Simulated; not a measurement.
`[SiH3][SnH2][SiH3]` + `CC[O][AlH2]` → `[AlH2][O]C[SiH3]` + `[CH3][SnH2][SiH3]`  (redistribution)

Gas-phase electronic energies from the program, PBE0-D4/def2-TZVP geometries. CBS: MP2 limit from def2 TZ/QZ plus the TZ coupled-cluster correction, frozen cores. DFT in def2-TZVPP. B3LYP here is the variant with VWN-RPA as its local correlation; programs differ in this. HSE06 is defined as in plane-wave codes. def2 core potentials past Kr. For Sn outer-core shells are correlated without core-valence functions, which leaves a few kJ/mol of doubt a bond. Each species was taken in one conformer, which may not be the lowest.

`[SiH3][SnH2][SiH3]`:

Z-matrix (Å, degrees):
```
Si
Sn 1 2.563
H 1 1.487 2 109.8
H 1 1.487 2 111.0 3 120.3
H 1 1.487 2 109.8 3 -119.3
Si 2 2.563 1 111.1 3 60.0
H 2 1.711 1 109.6 3 -61.3
H 2 1.711 1 109.6 3 -178.7
H 6 1.487 2 109.8 1 59.9
H 6 1.487 2 109.8 1 -59.5
H 6 1.487 2 111.0 1 -179.8
```

`CC[O][AlH2]`:

```xyz
11

C     0.605    0.354   -1.476
C    -0.400    0.585   -0.369
O    -0.621   -0.591    0.362
Al   -0.333   -1.042    1.961
H     0.267   -0.449   -2.134
H     0.735    1.261   -2.072
H     1.578    0.072   -1.064
H    -1.355    0.909   -0.800
H    -0.052    1.397    0.286
H     0.315    0.017    2.947
H    -0.740   -2.513    2.359
```

`[AlH2][O]C[SiH3]`:

Cartesian coordinates in Å:
```
Al -0.136 -0.569 2.268
O -0.745 -0.173 0.741
C -0.365 0.758 -0.244
Si 0.324 -0.152 -1.752
H 1.091 0.263 2.827
H -0.862 -1.750 3.017
H -1.238 1.353 -0.540
H 0.385 1.472 0.127
H 0.749 0.822 -2.795
H 1.502 -0.959 -1.330
H -0.704 -1.063 -2.320
```

`[CH3][SnH2][SiH3]`:

```xyz
11

C     1.596    0.508    0.985
Sn   -0.524    0.355    0.695
Si   -1.061   -0.789   -1.536
H     1.805    0.999    1.935
H     2.043   -0.487    0.992
H     2.040    1.091    0.178
H    -1.201   -0.535    1.992
H    -1.207    1.925    0.732
H    -0.475   -2.156   -1.568
H    -2.530   -0.901   -1.741
H    -0.486   -0.009   -2.665
```

Problem. Is it downhill or uphill in electronic energy at CCSD(T)/CBS, and by how much? (Estimate.)

Solution. Computed: Uphill: ΔE = +36.6 kJ/mol.

Problem. What do these levels give: LDA (SPW92), PBE-D4, r2SCAN-D4, B3LYP-D4, HSE06-D4, BHLYP-D4, PBE-QIDH, r2SCANh, r2SCAN0, MP2/def2-QZVPP, HF/CBS(def2), CCSD/CBS(def2)? (An estimate is asked.)

Solution. The calculation gave: LDA (SPW92) 48.2, PBE-D4 43.0, r2SCAN-D4 41.0, B3LYP-D4 37.9, HSE06-D4 45.4, BHLYP-D4 40.8, PBE-QIDH 42.3, r2SCANh 42.2, r2SCAN0 43.9, MP2/def2-QZVPP 33.5, HF/CBS(def2) 41.0, CCSD/CBS(def2) 37.7 kJ/mol.

Largest T1 diagnostic among the species: 0.013.

In def2-TZVPP, CCSD(T) changes the Hartree–Fock value by −6.1 kJ/mol (the triples alone add −1.1 kJ/mol) and MP2 changes it by −8.5 kJ/mol. From BLYP to BHLYP (50 % exact exchange), in def2-TZVPP and without D4, ΔE moves by +4.2 kJ/mol.

Wall times of runs on species here (11 atoms): PBE-D4/def2-TZVPP single point (4 runs), 1.6 to 4.2 s each; BHLYP-D4/def2-TZVPP single point (4 runs), 2.3 to 4.7 s each; B3LYP-D4/def2-TZVPP single point (4 runs), 3.1 to 8 s each; r2SCAN-D4/def2-TZVPP single point (4 runs), 2.5 to 8 s each; PBE0-D4/def2-TZVP relaxation (4 runs), 13 to 51 s each; PBE0-D4/def2-TZVP vibrational analysis (4 runs), 85 s to 3.6 min each. They ran on 2 to 4 threads of Arm Neoverse V1 (where recorded). Some hosts were shared, and the program was a development build.
